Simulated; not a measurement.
Starting geometry of a relaxation: [Be(Me)]+ (intended: SMILES [Be+][CH3]), bond C2-H4 stretched by 0.9 A.

```xyz
5

Be    -1.0944    -0.7973    -1.0296
C      0.0905    -0.0970    -0.0981
H      0.7017    -0.8004     0.4944
H     -0.5511     1.2098     1.2804
H      0.8533     0.4851    -0.6473
```
Charge +1, spin multiplicity 1.

Does this structure survive relaxation with frozen-core CCSD(T)/def2-TZVP, restricted as run, and what comes out?

After 7 energy evaluations the energy has fallen by 78.1 kcal/mol and the intended bonds are there. Against the start: Newly counted as bonds: C2–H4 (2.00 → 1.10 Å). The end point (C3v): minimum.

Final geometry:
```xyz
5

Be    -1.1042    -0.6523    -0.8729
C      0.0873     0.0516     0.0690
H      0.6234    -0.7370     0.6087
H     -0.3840     0.7404     0.7789
H      0.7776     0.5975    -0.5838
```

Frozen core orbitals: 1, fewer than the noble-gas cores hold. Bonds are judged by distance (1.2 times the sum of covalent radii, 1.32 for bridging hydrogen, 1.5 where pieces are held stiffly; atoms across a flat four-ring of two O, N, S or halogen bridges, and doubly bridged s-block atoms, are not joined).
